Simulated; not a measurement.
Geometry (Å), basis def2-TZVPD:
```xyz
2

Sn     0.00000     0.00000    -0.53882
S      0.00000     0.00000     1.68382
```

Output of a run of the program:

```
WARN dft: RAYON_NUM_THREADS=1 ignored (pool sized by the plan → 1); use --threads N
Functional definition: CAM-B3LYP
integrals: 0.04 GiB planned
760 factors; their error is unknown
integrals: 0.07 GiB planned
205 factors; integrals over basis functions are off by at most 4.2e-5 eV
mean field: 0.49 GiB planned
mean field evaluation 1: about -16668.3398 eV, gradient 1.0e1 eV
mean field evaluation 2: about -16668.4520 eV, gradient 1.0e1 eV
mean field evaluation 4: about -16668.8334 eV, gradient 8.9e-1 eV
mean field evaluation 8: about -16668.9179 eV, gradient 1.2e-1 eV
mean field evaluation 16: about -16668.9184 eV, gradient 4.0e-4 eV
mean field -16668.91837458 eV, -612.5714516670 hartree, gradient 4.6e-5 eV, S^2 0.755009; 0 other end points of the search recorded, 0 dependent functions left out
reference -16668.91845719 eV, -612.5714547029 hartree; 20, 19 occupied and 82, 83 virtual orbitals, 760 factors
Total energy: -16668.91845719 eV, -612.5714547029 hartree
```

Q: Write an input that produces this run.

A: This is not unique; one that fits is 
Input:
```yaml
crystal:
  periodic: [false, false, false]
  atoms:
    - {symbol: Sn, position_ang: [-0.00000000, -0.00000000, -0.53882161]}
    - {symbol: S, position_ang: [0.00000000, 0.00000000, 1.68381755]}
basis:
  gaussian:
    orbitals: def2-TZVPD
hamiltonian:
  xc: {name: CAM-B3LYP}
total_charge: -1
magnetization: {spin_polarized: true, initial_magnetization: 1}
```
